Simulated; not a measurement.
Input (B3LYP-D3(BJ)/def2-TZVP):

Input:
```yaml
crystal:
  periodic: [false, false, false]
  atoms:
    - {symbol: Ru, position_ang: [0.11609782, -0.12193028, 0.05381794]}
    - {symbol: O, position_ang: [1.41993429, -0.24173305, -0.82076892]}
    - {symbol: O, position_ang: [-0.62497574, -0.65882538, 1.33489809]}
    - {symbol: O, position_ang: [-0.89088426, 1.05410461, -0.67627583]}
basis:
  gaussian:
    orbitals: def2-TZVP
hamiltonian:
  xc: b3lyp
  dispersion: d3bj
magnetization: {spin_polarized: true, initial_magnetization: 2}
relax: {f_tol: 0.002, max_steps: 150}
```

Output:

```
Functional definition: B3LYP
integrals: 0.05 GiB planned
831 factors; their error is unknown
mean field: 0.59 GiB planned
mean field evaluation 1: about -8704.8630 eV, gradient 7.9e1 eV
mean field evaluation 2: about -8511.9094 eV, gradient 2.2e2 eV
mean field evaluation 4: about -8717.0266 eV, gradient 4.4e1 eV
mean field evaluation 8: about -8723.9151 eV, gradient 3.2e-1 eV
mean field evaluation 16: about -8723.9438 eV, gradient 1.0e-3 eV
mean field -8723.94376645 eV, -320.5990201156 hartree, gradient 5.4e-5 eV, S^2 2.007924; 2 other end points of the search recorded, 0 dependent functions left out
the calculation of the forces begins
reference -8723.94400232 eV, -320.5990287837 hartree; 21, 19 occupied and 112, 114 virtual orbitals, 831 factors
relax step   1: F+E_penalty+E_count = -8724.08673518 eV  Δ(F+E_penalty+E_count) = +0.000e0 eV  max|allowed force component| = 7.302e0 eV/Å  Δτ_max = 0.0000 Å  (64 SCF iters, accepted)
these checks for a lower state are left out or cut short: starts, cluster_reference, orbital_swaps, neighbouring_geometries, increment
integrals: 0.05 GiB planned
831 factors; their error is unknown
mean field: 0.59 GiB planned
mean field evaluation 32: about -8724.8699 eV, gradient 3.6e-5 eV
mean field -8724.86988936 eV, -320.6330545048 hartree, gradient 2.7e-5 eV, S^2 2.009725; 0 other end points of the search recorded, 0 dependent functions left out
the calculation of the forces begins
reference -8724.87012506 eV, -320.6330631666 hartree; 21, 19 occupied and 112, 114 virtual orbitals, 831 factors
relax step   2: F+E_penalty+E_count = -8725.01054398 eV  Δ(F+E_penalty+E_count) = -9.238e-1 eV  max|allowed force component| = 1.435e0 eV/Å  Δτ_max = 0.0821 Å  (68 SCF iters, accepted)
these checks for a lower state are left out or cut short: starts, cluster_reference, orbital_swaps, neighbouring_geometries, increment
integrals: 0.05 GiB planned
831 factors; their error is unknown
mean field: 0.59 GiB planned
mean field -8724.95635046 eV, -320.6362318915 hartree, gradient 7.1e-6 eV, S^2 2.009608; 0 other end points of the search recorded, 0 dependent functions left out
the calculation of the forces begins
reference -8724.95658645 eV, -320.6362405641 hartree; 21, 19 occupied and 112, 114 virtual orbitals, 831 factors
relax step   3: F+E_penalty+E_count = -8725.09640003 eV  Δ(F+E_penalty+E_count) = -8.586e-2 eV  max|allowed force component| = 3.874e-1 eV/Å  Δτ_max = 0.0405 Å  (72 SCF iters, accepted)
these checks for a lower state are left out or cut short: starts, cluster_reference, orbital_swaps, neighbouring_geometries, increment
integrals: 0.05 GiB planned
831 factors; their error is unknown
mean field: 0.59 GiB planned
mean field evaluation 64: about -8724.9704 eV, gradient 1.8e-5 eV
mean field -8724.97043836 eV, -320.6367496122 hartree, gradient 8.6e-6 eV, S^2 2.009390; 0 other end points of the search recorded, 0 dependent functions left out
the calculation of the forces begins
reference -8724.97067436 eV, -320.6367582851 hartree; 21, 19 occupied and 112, 114 virtual orbitals, 831 factors
relax step   4: F+E_penalty+E_count = -8725.11047828 eV  Δ(F+E_penalty+E_count) = -1.408e-2 eV  max|allowed force component| = 2.134e-1 eV/Å  Δτ_max = 0.0375 Å  (80 SCF iters, accepted)
these checks for a lower state are left out or cut short: starts, cluster_reference, orbital_swaps, neighbouring_geometries, increment
integrals: 0.05 GiB planned
831 factors; their error is unknown
mean field: 0.59 GiB planned
mean field -8724.97086536 eV, -320.6367653045 hartree, gradient 3.7e-6 eV, S^2 2.011979; 0 other end points of the search recorded, 0 dependent functions left out
the calculation of the forces begins
reference -8724.97110082 eV, -320.6367739574 hartree; 21, 19 occupied and 112, 114 virtual orbitals, 831 factors
relax step   5: F+E_penalty+E_count = -8725.11110231 eV  Δ(F+E_penalty+E_count) = -6.240e-4 eV  max|allowed force component| = 2.634e-1 eV/Å  Δτ_max = 0.0860 Å  (72 SCF iters, accepted)
these checks for a lower state are left out or cut short: starts, cluster_reference, orbital_swaps, neighbouring_geometries, increment
integrals: 0.05 GiB planned
831 factors; their error is unknown
[...]
these checks for a lower state are left out or cut short: starts, cluster_reference, orbital_swaps, neighbouring_geometries, increment
integrals: 0.05 GiB planned
831 factors; their error is unknown
mean field: 0.59 GiB planned
mean field evaluation 160: about -8724.9493 eV, gradient 2.1e-2 eV
mean field -8724.97496560 eV, -320.6369159853 hartree, gradient 1.2e-5 eV, S^2 2.033183; 0 other end points of the search recorded, 0 dependent functions left out
the calculation of the forces begins
reference -8724.97520121 eV, -320.6369246437 hartree; 21, 19 occupied and 112, 114 virtual orbitals, 831 factors
relax step  13: F+E_penalty+E_count = -8725.11525081 eV  Δ(F+E_penalty+E_count) = -9.196e-4 eV  max|allowed force component| = 1.687e-1 eV/Å  Δτ_max = 0.0074 Å  (64 SCF iters, accepted)
these checks for a lower state are left out or cut short: starts, cluster_reference, orbital_swaps, neighbouring_geometries, increment
integrals: 0.05 GiB planned
831 factors; their error is unknown
mean field: 0.59 GiB planned
mean field -8724.97650960 eV, -320.6369727264 hartree, gradient 5.8e-6 eV, S^2 2.046814; 0 other end points of the search recorded, 0 dependent functions left out
the calculation of the forces begins
reference -8724.97674531 eV, -320.6369813886 hartree; 21, 19 occupied and 112, 114 virtual orbitals, 831 factors
relax step  14: F+E_penalty+E_count = -8725.11675028 eV  Δ(F+E_penalty+E_count) = -1.499e-3 eV  max|allowed force component| = 2.087e-1 eV/Å  Δτ_max = 0.0119 Å  (68 SCF iters, accepted)
these checks for a lower state are left out or cut short: starts, cluster_reference, orbital_swaps, neighbouring_geometries, increment
integrals: 0.05 GiB planned
831 factors; their error is unknown
mean field: 0.59 GiB planned
mean field -8724.97872269 eV, -320.6370540560 hartree, gradient 1.5e-5 eV, S^2 2.063437; 0 other end points of the search recorded, 0 dependent functions left out
the calculation of the forces begins
reference -8724.97895854 eV, -320.6370627231 hartree; 21, 19 occupied and 112, 114 virtual orbitals, 831 factors
relax step  15: F+E_penalty+E_count = -8725.11890316 eV  Δ(F+E_penalty+E_count) = -2.153e-3 eV  max|allowed force component| = 2.409e-1 eV/Å  Δτ_max = 0.0174 Å  (68 SCF iters, accepted)
these checks for a lower state are left out or cut short: starts, cluster_reference, orbital_swaps, neighbouring_geometries, increment
integrals: 0.05 GiB planned
831 factors; their error is unknown
mean field: 0.59 GiB planned
mean field evaluation 192: about -8724.9814 eV, gradient 8.6e-3 eV
mean field -8724.98140804 eV, -320.6371527406 hartree, gradient 1.3e-5 eV, S^2 2.080753; 0 other end points of the search recorded, 0 dependent functions left out
the calculation of the forces begins
reference -8724.98164402 eV, -320.6371614129 hartree; 21, 19 occupied and 112, 114 virtual orbitals, 831 factors
relax step  16: F+E_penalty+E_count = -8725.12152420 eV  Δ(F+E_penalty+E_count) = -2.621e-3 eV  max|allowed force component| = 2.577e-1 eV/Å  Δτ_max = 0.0231 Å  (73 SCF iters, accepted)
these checks for a lower state are left out or cut short: starts, cluster_reference, orbital_swaps, neighbouring_geometries, increment
integrals: 0.05 GiB planned
831 factors; their error is unknown
mean field: 0.58 GiB planned
mean field -8724.98398584 eV, -320.6372474731 hartree, gradient 2.2e-5 eV, S^2 2.095364; 0 other end points of the search recorded, 0 dependent functions left out
the calculation of the forces begins
reference -8724.98422192 eV, -320.6372561489 hartree; 21, 19 occupied and 112, 114 virtual orbitals, 831 factors
relax step  17: F+E_penalty+E_count = -8725.12405342 eV  Δ(F+E_penalty+E_count) = -2.529e-3 eV  max|allowed force component| = 2.533e-1 eV/Å  Δτ_max = 0.0268 Å  (59 SCF iters, accepted)
these checks for a lower state are left out or cut short: starts, cluster_reference, orbital_swaps, neighbouring_geometries, increment
integrals: 0.05 GiB planned
831 factors; their error is unknown
mean field: 0.58 GiB planned
mean field -8724.93671289 eV, -320.6355102242 hartree, gradient 4.4e-5 eV, S^2 2.127204; 0 other end points of the search recorded, 0 dependent functions left out
the calculation of the forces begins
reference -8724.93694912 eV, -320.6355189054 hartree; 21, 19 occupied and 112, 114 virtual orbitals, 831 factors
relax step  18: F+E_penalty+E_count = -8725.07634361 eV  Δ(F+E_penalty+E_count) = +4.771e-2 eV  max|allowed force component| = 9.004e-1 eV/Å  Δτ_max = 0.1716 Å  (65 SCF iters, rejected (line search))
these checks for a lower state are left out or cut short: starts, cluster_reference, orbital_swaps, neighbouring_geometries, increment
integrals: 0.05 GiB planned
831 factors; their error is unknown
mean field: 0.58 GiB planned
mean field evaluation 224: about -8724.9707 eV, gradient 1.3e-5 eV
mean field -8724.97068112 eV, -320.6367585337 hartree, gradient 1.7e-5 eV, S^2 2.159691; 0 other end points of the search recorded, 0 dependent functions left out
the calculation of the forces begins
reference -8724.97091765 eV, -320.6367672261 hartree; 21, 19 occupied and 112, 114 virtual orbitals, 831 factors
relax step  19: F+E_penalty+E_count = -8725.11013407 eV  Δ(F+E_penalty+E_count) = +1.392e-2 eV  max|allowed force component| = 8.518e-1 eV/Å  Δτ_max = 0.0847 Å  (65 SCF iters, rejected (line search))
these checks for a lower state are left out or cut short: starts, cluster_reference, orbital_swaps, neighbouring_geometries, increment
integrals: 0.05 GiB planned
831 factors; their error is unknown
mean field: 0.59 GiB planned
mean field -8724.99145719 eV, -320.6375220400 hartree, gradient 3.1e-5 eV, S^2 2.138215; 0 other end points of the search recorded, 0 dependent functions left out
the calculation of the forces begins
reference -8724.99169335 eV, -320.6375307189 hartree; 21, 19 occupied and 112, 114 virtual orbitals, 831 factors
relax step  20: F+E_penalty+E_count = -8725.13142414 eV  Δ(F+E_penalty+E_count) = -7.371e-3 eV  max|allowed force component| = 1.333e-1 eV/Å  Δτ_max = 0.0423 Å  (61 SCF iters, accepted)
these checks for a lower state are left out or cut short: starts, cluster_reference, orbital_swaps, neighbouring_geometries, increment
integrals: 0.05 GiB planned
831 factors; their error is unknown
mean field: 0.59 GiB planned
mean field -8724.99195704 eV, -320.6375404091 hartree, gradient 1.9e-5 eV, S^2 2.137676; 0 other end points of the search recorded, 0 dependent functions left out
the calculation of the forces begins
reference -8724.99219328 eV, -320.6375490908 hartree; 21, 19 occupied and 112, 114 virtual orbitals, 831 factors
relax step  21: F+E_penalty+E_count = -8725.13192342 eV  Δ(F+E_penalty+E_count) = -4.993e-4 eV  max|allowed force component| = 7.156e-2 eV/Å  Δτ_max = 0.0113 Å  (52 SCF iters, accepted)
these checks for a lower state are left out or cut short: starts, cluster_reference, orbital_swaps, neighbouring_geometries, increment
integrals: 0.05 GiB planned
831 factors; their error is unknown
mean field: 0.59 GiB planned
mean field -8724.99223162 eV, -320.6375505000 hartree, gradient 2.3e-5 eV, S^2 2.138481; 0 other end points of the search recorded, 0 dependent functions left out
the calculation of the forces begins
reference -8724.99246780 eV, -320.6375591795 hartree; 21, 19 occupied and 112, 114 virtual orbitals, 831 factors
relax step  22: F+E_penalty+E_count = -8725.13221317 eV  Δ(F+E_penalty+E_count) = -2.898e-4 eV  max|allowed force component| = 2.421e-2 eV/Å  Δτ_max = 0.0078 Å  (53 SCF iters, accepted)
these checks for a lower state are left out or cut short: starts, cluster_reference, orbital_swaps, neighbouring_geometries, increment
integrals: 0.05 GiB planned
831 factors; their error is unknown
mean field: 0.59 GiB planned
mean field -8724.99225395 eV, -320.6375513204 hartree, gradient 1.4e-5 eV, S^2 2.138442; 0 other end points of the search recorded, 0 dependent functions left out
the calculation of the forces begins
reference -8724.99249014 eV, -320.6375600004 hartree; 21, 19 occupied and 112, 114 virtual orbitals, 831 factors
relax step  23: F+E_penalty+E_count = -8725.13223112 eV  Δ(F+E_penalty+E_count) = -1.795e-5 eV  max|allowed force component| = 9.112e-4 eV/Å  Δτ_max = 0.0012 Å  (44 SCF iters, accepted)
these checks for a lower state are left out or cut short: starts, cluster_reference, orbital_swaps, neighbouring_geometries, increment
integrals: 0.05 GiB planned
831 factors; their error is unknown
mean field: 0.59 GiB planned
mean field evaluation 256: about -8724.9922 eV, gradient 8.0e-2 eV
mean field -8724.99225164 eV, -320.6375512355 hartree, gradient 1.4e-5 eV, S^2 2.138460; 0 other end points of the search recorded, 0 dependent functions left out
the calculation of the forces begins
reference -8724.99248783 eV, -320.6375599155 hartree; 21, 19 occupied and 112, 114 virtual orbitals, 831 factors
relax step  24: F+E_penalty+E_count = -8725.13222867 eV  Δ(F+E_penalty+E_count) = +2.455e-6 eV  max|allowed force component| = 1.658e-3 eV/Å  Δτ_max = 0.0022 Å  (50 SCF iters, accepted)
integrals: 0.05 GiB planned
831 factors; their error is unknown
mean field: 0.59 GiB planned
mean field evaluation 288: about -8724.9923 eV, gradient 5.6e-5 eV
mean field -8724.99225164 eV, -320.6375512355 hartree, gradient 1.8e-5 eV, S^2 2.138460; 3 other end points of the search recorded, 0 dependent functions left out
the calculation of the forces begins
reference -8724.99248783 eV, -320.6375599155 hartree; 21, 19 occupied and 112, 114 virtual orbitals, 831 factors
Total energy: -8725.13246486 eV, -320.6427039765 hartree
Atom 0 at    -0.012895    -0.020078     0.026880 Å, force    -0.001658    -0.001432    -0.000290 eV/Å
Atom 1 at     1.472442    -0.311600    -0.766597 Å, force     0.000675     0.000709    -0.000356 eV/Å
Atom 2 at    -0.514076    -0.802212     1.430858 Å, force     0.000238     0.000265     0.000731 eV/Å
Atom 3 at    -0.925300     1.165505    -0.799469 Å, force     0.000746     0.000459    -0.000085 eV/Å
Dipole moment:    -0.042225    -0.065895     0.124121 e Å
```

This is an excited triplet: at this geometry the singlet lies 0.87 eV lower at RI-MP2/CBS(def2-TZVPPD,def2-QZVPPD)+[CCSD(T)-MP2]/def2-SVPD.

The determinant is spin-contaminated: <S^2> is 2.14 against 2.00 for a pure state.
